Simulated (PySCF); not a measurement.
## Electron correlation in Po⁷²⁺ (polonium, charge +72)

[Ne] 3s2, closed-shell 1S. Computed with PySCF 2.14 in an even-tempered Gaussian basis (17 s from 24 bohr⁻², ratio 2.5; 12 p from 31 bohr⁻², ratio 2.5; 4 d from 110 bohr⁻², ratio 2.7; 4 f from 170 bohr⁻², ratio 2.7), with scalar relativity by spin-free X2C-1e. Frozen: 1s2; 10 electrons correlated; the 17 highest virtual orbitals of each spin left out.

| level | correlation energy (mhartree) |
| --- | --- |
| CCSD | -499.11 |
| (T) | -0.22 |
| CCSD(T) | -499.33 |

Diagnostics: T1 = 6.8e-05, D1 = 0.0002, largest double amplitude 0.024.

Is a single reference adequate?

Yes, within this model without spin-orbit coupling: T1 lies below 0.03 and no double amplitude reaches 0.07.

At this charge the one-electron X2C treatment keeps the bare 1/r₁₂, with no two-electron picture change or Breit term. The effect here is smaller than on the frozen 1s shell; and a scalar Hamiltonian misses the large spin-orbit splitting of the p shells.
